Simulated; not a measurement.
```yaml
crystal:
  periodic: [false, false, false]
  atoms:
    - {symbol: N, position_ang: [-0.497988, 1.267001, 0.129323]}
    - {symbol: Si, position_ang: [0.096003, -0.243642, -0.376010]}
    - {symbol: O, position_ang: [1.641629, -0.288270, 0.202587]}
    - {symbol: O, position_ang: [-0.956478, -1.334688, 0.277860]}
    - {symbol: H, position_ang: [0.071205, 2.094005, 0.065113]}
    - {symbol: H, position_ang: [-1.483642, 1.467442, 0.110502]}
    - {symbol: H, position_ang: [2.250895, -0.848017, -0.280890]}
    - {symbol: H, position_ang: [-1.029425, -2.171029, -0.184186]}
basis:
  gaussian: {orbitals: def2-SVP}
magnetization: {spin_polarized: true, initial_magnetization: 3}
hamiltonian: {xc: {name: HF}}
correlation: {method: mp2, frozen_orbitals: {N: 9}}
```

```sh
$ dft run in.yaml --threads 4 --pin off --events-out ev --progress --plain --max-ram 10444MiB
```

Output, abridged:

```
Functional definition: HF
Error: "frozen_orbitals" has no count for Si
```

(1) Something in this input is off. What?

## Answers

(1) Frozen orbitals are typed for one element alone, and the program wants a count for each. The input was rejected before any iteration.
